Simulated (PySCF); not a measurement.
A PySCF script (with the pyscf-properties extension) for the NMR shieldings of `InChI=1S/C5H10P2Se/c1-5-2-3-7(6,8)4-5/h2H,3-4,6H2,1H3/t7-/m0/s1`, on a PBE0-D3(BJ)/def2-SVP geometry:

```python
import basis_set_exchange as bse
import numpy as np
from pyscf import gto, dft
from pyscf.prop import nmr

atoms = """
C     2.102352   -1.217374   -0.827384
C     1.056213   -0.386171   -0.165207
C     1.067781    0.955152   -0.084191
C    -0.072336    1.621175    0.624406
P    -1.362010    0.294319    0.692588
P    -2.217475    0.401724   -1.363221
Se   -2.681333    0.239860    2.314483
C    -0.124337   -1.064726    0.481761
H     2.548340   -1.931435   -0.115175
H     2.907247   -0.597421   -1.246276
H     1.664542   -1.815918   -1.643885
H     1.878025    1.550573   -0.515690
H    -0.449883    2.528442    0.127238
H     0.164359    1.895488    1.667678
H    -3.141095    1.416119   -0.966804
H    -3.141124   -0.646638   -1.067406
H    -0.532529   -1.897858   -0.112850
H     0.111234   -1.462405    1.484419
"""
names = dict.fromkeys(["C", "P", "Se", "H"], "pcSseg-1")
basis = {el: gto.basis.parse(bse.get_basis(n, elements=[el], fmt="nwchem")) for el, n in names.items()}
mol = gto.M(atom=atoms, basis=basis, charge=0, verbose=0)
mf = dft.RKS(mol, xc="PBE0")
mf.grids.level = 2
mf.grids.alignment = dft.numint.BLKSIZE   # the property module wants whole blocks of grid points
mf.conv_tol = 1e-9
mf.kernel()

calc = nmr.RKS(mf)   # GIAO
C = mf.mo_coeff
Co = C[:, mf.mo_occ > 0]
resp = mf.gen_response(singlet=True, hermi=2)
def vind(x):   # induced exchange potential for any number of trial vectors
    d = np.einsum("pi,xij,qj->xpq", C, 2 * x.reshape(-1, C.shape[1], Co.shape[1]), Co, optimize=True)
    return np.einsum("xpq,pi,qj->xij", resp(d - d.transpose(0, 2, 1)), C, Co, optimize=True).ravel()
mo1, _ = nmr.rhf.solve_mo1(calc, with_cphf=vind)
sigma = calc.kernel(mo1)
for i, s in enumerate(sigma):   # ppm
    w = np.linalg.eigvalsh((s + s.T) / 2)
    print("%2d %-2s iso %8.1f  s11 %8.1f  s22 %8.1f  s33 %8.1f" % (i, mol.atom_pure_symbol(i), w.mean(), *w))
```

Question: Give the expected output.

Answer: 
```
 0 C  iso    162.2  s11    147.6  s22    152.2  s33    186.6
 1 C  iso     37.0  s11    -75.6  s22     48.9  s33    137.7
 2 C  iso     53.7  s11    -47.5  s22     79.0  s33    129.6
 3 C  iso    137.6  s11    108.9  s22    135.9  s33    168.0
 4 P  iso    257.5  s11    130.4  s22    197.4  s33    444.7
 5 P  iso    410.3  s11    300.7  s22    361.3  s33    568.9
 6 Se iso   1859.8  s11   1611.1  s22   1699.5  s33   2268.8
 7 C  iso    135.3  s11    107.2  s22    130.8  s33    168.1
 8 H  iso     29.5  s11     25.2  s22     27.5  s33     35.9
 9 H  iso     29.3  s11     25.0  s22     27.8  s33     35.2
10 H  iso     29.6  s11     25.3  s22     28.2  s33     35.1
11 H  iso     25.7  s11     23.0  s22     25.9  s33     28.0
12 H  iso     28.7  s11     25.8  s22     27.1  s33     33.4
13 H  iso     28.4  s11     24.4  s22     27.8  s33     33.1
14 H  iso     27.9  s11     24.1  s22     26.7  s33     33.0
15 H  iso     28.0  s11     24.4  s22     26.7  s33     32.8
16 H  iso     29.1  s11     26.1  s22     28.5  s33     32.7
17 H  iso     28.6  s11     24.4  s22     28.7  s33     32.7
```

These numbers come from an equivalent density-fitted implementation of the same equations, which agrees with the script to about 0.01 ppm for H and up to a few tenths of a ppm for heavy atoms, so last digits may differ.

Question: Turn these shieldings into chemical shifts. δ = σ(ref) − σ, references computed at the same level: TMS for ¹³C (σ = 184.41 ppm) and ¹H (σ = 31.27 ppm); H3PO4 for ³¹P (σ = 310.13 ppm); ⁷⁷Se (σ = 1769.71 ppm) vs Me2Se.

Answer: Averaging equivalent atoms: C 1: 147.4; C 2: 130.7; C 7: 49.1; C 3: 46.8; C 0: 22.3; P 4: 52.6; P 5: -100.2; Se 6: -90; H 11: 5.61; H 14/15: 3.31; H 13: 2.83; H 17: 2.64; H 12: 2.52; H 16: 2.16; H 8/9/10: 1.81 ppm. Experimental scales use liquid or dissolved standards, which lie at an offset from isolated H3PO4.

Relativistic effects, spin–orbit coupling among them, are left out; they matter for Se and for the light atoms bonded to it.

Size and cost of the density-fitted run: 224 basis functions, 84 s wall time on 1 thread of an Arm Neoverse N1, shared host; peak memory 1.1 GiB.
